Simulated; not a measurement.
Two isomers of C3H6BF: A = `FB1CCC1`, B = `C=C(F)BC`.

Isolated molecules relaxed with PBE0-D4/def2-TZVP; ΔE leaves out vibrations. CBS: MP2 limit from def2 TZ/QZ plus the TZ coupled-cluster correction, frozen cores. Functionals use def2-TZVPP. B3LYP here is the variant with VWN-RPA as its local correlation; programs differ in this. One conformer a species, not always the lowest.

(1) Which is lower in electronic energy at CCSD(T)/CBS, and by how much? (An estimate is asked.)

(2) Give E(B) − E(A) in kJ/mol with MP2/def2-TZVPP, PBE0-D4, r2SCAN-D4, ωB97M-V, HF/def2-TZVPP, B3LYP-D4, B3LYP. (Best estimate.)

Largest T1 diagnostic: 0.012.

Answers

(1) Computed: A, by 176.6 kJ/mol.

(2) The program gave: MP2/def2-TZVPP 192.0, PBE0-D4 184.8, r2SCAN-D4 171.7, ωB97M-V 178.3, HF/def2-TZVPP 159.7, B3LYP-D4 158.1, B3LYP 156.9. None reverses the order clearly.

In def2-TZVPP, CCSD(T) changes the Hartree–Fock value by +17.0 kJ/mol (the triples alone add −2.1 kJ/mol) and MP2 changes it by +32.3 kJ/mol. From PBE to PBE0 (25 % exact exchange), in def2-TZVPP and without D4, E(B) − E(A) moves by +13.4 kJ/mol.

Wall times of runs on species here (11 atoms): PBE0-D4/def2-TZVPP single point (2 runs), 1.1 to 1.7 s each; PBE0-D4/def2-TZVP vibrational analysis, 59 s. They ran on 4 threads of Arm Neoverse V2 or Intel Xeon 6975P-C. The hosts were shared, so the times are rough. The program was a development build.
